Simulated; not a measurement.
The numbers below are computed, except where a source is named.
Ionisation ladder of fermium, from Fm to Fm21+. Each ion is in the ground configuration listed by NIST, and IE = E(next ion) - E(this ion). Level of theory: Dirac Kohn-Sham, relativistic LDA (MacDonald-Vosko exchange, VWN5 correlation), spin-unpolarised, spherical densities, finite nucleus; open shells fill j = l - 1/2 first; Fermi nuclear charge, rms radius 5.89 fm (estimated from 0.836 A^(1/3) + 0.57 fm) (a radial shooting solver on a logarithmic mesh with Libxc functionals).

species	configuration	E (hartree)	IE, Delta-SCF (eV)	<r> HOMO (bohr)	IE, NIST (eV)	kind	error (eV)
Fm	[Rn] 5f12 7s2	-34771.4801	6.974	3.82	6.5	semi-emp.	+0.474
Fm+	[Rn] 5f12 7s1	-34771.2238	12.822	3.47	12.4	semi-emp.	+0.422
Fm2+	[Rn] 5f12	-34770.7526	26.284	1.13	23.2	semi-emp.	+3.084
Fm3+	[Rn] 5f11	-34769.7867	42.059	1.08	39.3	semi-emp.	+2.759
Fm4+	[Rn] 5f10	-34768.2411	59.238	1.04	55	theory	+4.238
Fm5+	[Rn] 5f9	-34766.0641	77.616	1.01	74	theory	+3.616
Fm6+	[Rn] 5f8	-34763.2118	97.056	0.978	93	theory	+4.056
Fm7+	[Rn] 5f7	-34759.6450	117.46	0.953	120	theory	-2.5
Fm8+	[Rn] 5f6	-34755.3284	141.58	1.41	136	theory	+5.6
Fm9+	[Rn] 5f5	-34750.1255	163.96	1.38	162	theory	+2.0
Fm10+	[Rn] 5f4	-34744.1000	145.77	1.35	185	theory	-39.2
Fm11+	[Hg] 5f7 6p2	-34738.7429	189.48	0.913	209	theory	-19.5
Fm12+	[Hg] 5f6 6p2	-34731.7795	216.03	0.881	237	theory	-21.0
Fm13+	[Hg] 5f5 6p2	-34723.8403	248.18	0.864	257	theory	-8.8
Fm14+	[Hg] 5f5 6p1	-34714.7198	267.50	0.855	276	theory	-8.5
Fm15+	[Hg] 5f5	-34704.8894	283.91	0.846	300	theory	-16.1
Fm16+	[Hg] 5f4	-34694.4559	310.11	0.831	326	theory	-15.9
Fm17+	[Hg] 5f3	-34683.0594	336.97	0.817	351	theory	-14.0
Fm18+	[Hg] 5f2	-34670.6761	364.45	0.804	377	theory	-12.5
Fm19+	[Hg] 5f1	-34657.2828	392.55	0.792	402	theory	-9.5
Fm20+	[Hg]	-34642.8569	435.97	1.02	430	theory	+6.0
Fm21+	[Xe] 4f14 5d10 6s1	-34626.8353	458.09	1.01	453	theory	+5.1

Reference values: NIST Atomic Spectra Database (exp. = measured, semi-emp. = semi-empirical, theory = theoretical value adopted there). The ionisation energy per charge of the ion left behind rises most, in proportion, at Fm2+ ([Rn] 5f12), from 6.411 to 8.761 eV. Against the entries that are not theoretical the mean signed error is +7.8 % and the largest +13.3 %. Spin polarisation and multiplet splitting are left out, so open shells lie too high by an amount that depends on their filling. Where the value falls from one ion to the next, the NIST configurations are not the lowest of this model.

Beside tabulated values, note that spin-unpolarised runs miss the spin-polarisation part of the exchange energy of open shells.

Run times: 23 timed runs behind this took 0.14 to 2.8 s of wall time each (median 0.17 s), on one thread (processor not recorded).
